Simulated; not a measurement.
`O=Cc1ccc(C(=O)c2ccccc2)cc1`, 26 atoms. Hardware: 4 threads of Arm Neoverse V1 on a shared host.

Correlated methods freeze 16 core orbitals.

Question: How many basis functions does each of these runs have, and roughly what does it cost? PBE0-D4/def2-TZVP, charge 1 doublet at the geometry of the charge 0 singlet, energy; PBE-D4/def2-SVP, charge 0 triplet at the geometry of the charge 0 singlet, energy, from earlier orbitals; MP2/def2-SVP, charge 0 singlet, energy, from earlier orbitals; PBE-D4/def2-SVP, charge 0 singlet, energy, from earlier orbitals; PBE0-D4/def2-SVP, charge 0 singlet, energy, from earlier orbitals; PBE-D4/def2-TZVP, charge 1 doublet, energy, from earlier orbitals; r2SCAN-D4/def2-TZVP, charge 0 singlet, energy, from earlier orbitals; PBE0-D4/def2-TZVP, charge 1 doublet, energy, from earlier orbitals; HF/STO-3G, charge 0 singlet, energy, from earlier orbitals; PBE0-D4/def2-SVP, charge -1 doublet, energy, from earlier orbitals; PBE0-D4/def2-SVP, charge 0 triplet at the geometry of the charge 0 singlet, energy; r2SCAN-D4/def2-SVP, charge 1 doublet, relaxation, 10 steps.

Answer: Other jobs shared the machine, so times can vary by a factor of up to 3. A dash marks memory too small to be measured apart from the calling script's.

```json
{"run": "HF/STO-3G, charge 0 singlet, energy, from earlier orbitals", "functions": "90", "fitting or Cholesky vectors": "1293", "wall time": "1.2 s", "peak host memory (GiB)": "–"}
{"run": "PBE-D4/def2-SVP, charge 0 singlet, energy, from earlier orbitals", "functions": "274", "fitting or Cholesky vectors": "3078", "wall time": "6 s", "peak host memory (GiB)": "–"}
{"run": "PBE0-D4/def2-SVP, charge 0 singlet, energy, from earlier orbitals", "functions": "274", "fitting or Cholesky vectors": "3078", "wall time": "13 s", "peak host memory (GiB)": "1.7"}
{"run": "MP2/def2-SVP, charge 0 singlet, energy, from earlier orbitals", "functions": "274", "fitting or Cholesky vectors": "2812", "wall time": "15 s", "peak host memory (GiB)": "1.2"}
{"run": "PBE-D4/def2-SVP, charge 0 triplet at the geometry of the charge 0 singlet, energy, from earlier orbitals", "functions": "274", "fitting or Cholesky vectors": "3078", "wall time": "15 s", "peak host memory (GiB)": "–"}
{"run": "PBE0-D4/def2-SVP, charge -1 doublet, energy, from earlier orbitals", "functions": "274", "fitting or Cholesky vectors": "2815", "wall time": "19 s", "peak host memory (GiB)": "1.5"}
{"run": "r2SCAN-D4/def2-TZVP, charge 0 singlet, energy, from earlier orbitals", "functions": "556", "fitting or Cholesky vectors": "3262", "wall time": "27 s", "peak host memory (GiB)": "1.7"}
{"run": "PBE0-D4/def2-SVP, charge 0 triplet at the geometry of the charge 0 singlet, energy", "functions": "274", "fitting or Cholesky vectors": "2812", "wall time": "28 s", "peak host memory (GiB)": "1.7"}
{"run": "PBE-D4/def2-TZVP, charge 1 doublet, energy, from earlier orbitals", "functions": "556", "fitting or Cholesky vectors": "3262", "wall time": "34 s", "peak host memory (GiB)": "1.8"}
{"run": "PBE0-D4/def2-TZVP, charge 1 doublet, energy, from earlier orbitals", "functions": "556", "fitting or Cholesky vectors": "3700", "wall time": "2.2 min", "peak host memory (GiB)": "5"}
{"run": "r2SCAN-D4/def2-SVP, charge 1 doublet, relaxation, 10 steps", "functions": "274", "fitting or Cholesky vectors": "3078", "wall time": "3.2 min", "peak host memory (GiB)": "–"}
{"run": "PBE0-D4/def2-TZVP, charge 1 doublet at the geometry of the charge 0 singlet, energy", "functions": "556", "fitting or Cholesky vectors": "3701", "wall time": "4.8 min", "peak host memory (GiB)": "6.4"}
```
